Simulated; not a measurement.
Reactions of H2Se2 (`[SeH][SeH]`).

Isolated molecules relaxed with PBE0-D4/def2-TZVP; ΔE leaves out vibrations. CBS: MP2 limit from def2 TZ/QZ plus the TZ coupled-cluster correction, frozen cores. This one scheme is used for every species. Functionals use def2-TZVPP. B3LYP here is the variant with VWN-RPA as its local correlation; programs differ in this. No spin–orbit coupling; open shells (•) take unrestricted orbitals. For Se outer-core shells are correlated without core-valence functions, which leaves a few kJ/mol of doubt a bond. Scalar relativity is left out up to krypton. One conformer a species, not always the lowest.

| reaction | B3LYP-D4 (kJ/mol) | ωB97X-V (kJ/mol) | ωB97M-V (kJ/mol) | CCSD(T)/CBS(def2) (kJ/mol) |
| --- | --- | --- | --- | --- |
| `[SeH][SeH]` + `C=CC=[Se]` → `C=CC(=[Se])[SeH]` + H₂Se | 19 | 20 | 21 | 16 |
| `[SeH][SeH]` + `C=C(C)CO` → `C=C([SeH])CO` + `C[SeH]` | 66 | 61 | 63 | 57 |
| `[SeH][SeH]` + H₂ → H₂Se + H₂Se | -13 | -22 | -20 | -20 |
| `[SeH][SeH]` + `[CH3][AlH][CH]=N` → `[CH3][AlH][C](=N)[SeH]` + H₂Se | 3 | 7 | 7 | 1 |
| `[SeH][SeH]` + `OPO` → `OP(O)[SeH]` + H₂Se | -27 | -24 | -27 | -29 |
| `[SeH][SeH]` → 2 `[SeH]`• | 232 | 237 | 230 | 248 |
| `[SeH][SeH]` + `NCBO` → `NCB(O)[SeH]` + H₂Se | -36 | -40 | -39 | -46 |

Largest T1 diagnostic: 0.018, for `C=CC=[Se]`.

Wall-clock times of runs on species here (2 to 13 atoms): PBE0-D4/def2-TZVPP single point (15 runs), 0.05 to 4.9 s each; PBE0-D4/def2-TZVP vibrational analysis (12 runs), 0.15 s to 3.8 min each. They ran on 2 to 4 threads of various AMD EPYC, Arm Neoverse and Intel Xeon processors (where recorded). Some hosts were shared with other jobs. The program was a development build.
